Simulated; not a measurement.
The silver ion Ag4+, 43 electrons, occupied as [Kr] 4d7 (the NIST ground configuration). Method: scalar-relativistic Kohn-Sham, BLYP, spin-unpolarised, spherical densities, point nucleus; computed with a radial shooting solver on a logarithmic mesh with Libxc functionals.

Normalised radial functions P(r) = r R(r), r in bohr:

```
   r/bohr * 4s, o 5p (the largest magnitude, 1.16, reaches the edge; | marks zero, & curves that meet)
  0.00189                             o *
 0.002501                             o *
 0.003309                             o  *
 0.004413                             o   *
 0.005839                             o   *
 0.007726                             o    *
  0.01031                             o     *
  0.01363                             |o    *
  0.01804                             |o    *
  0.02406                             | o  *
  0.03184                             | o*
  0.04212                            *|  o
  0.05618                       *     |   o
  0.07434                    *        |   o
  0.09836                   *         |  o
   0.1312                       *     |o
   0.1736                          o  |   *
   0.2297                        o    |            *
   0.3063                        o    |              *
   0.4053                            o|    *
   0.5363                *            |    o
   0.7153  *                          |        o
   0.9464  *                          |     o
    1.252            *              o |
     1.67                 o    *      |
     2.21            o              * |
    2.924              o              *
      3.9                      o      *
     5.16                           o *
    6.827                             &
```

4s: eigenvalue -151.06 eV, 3 radial nodes at r = 0.0391, 0.157, 0.438 bohr, <r> = 0.900 bohr, 90 % of the charge inside 1.30 bohr. 5p (empty): eigenvalue -34.574 eV, 3 radial nodes at r = 0.138, 0.429, 1.17 bohr, <r> = 2.50 bohr, 90 % of the charge inside 3.56 bohr.

Cost: the run behind this took 0.12 s on one thread of Intel Xeon Platinum 8488C. The host was shared, so the time is rough.
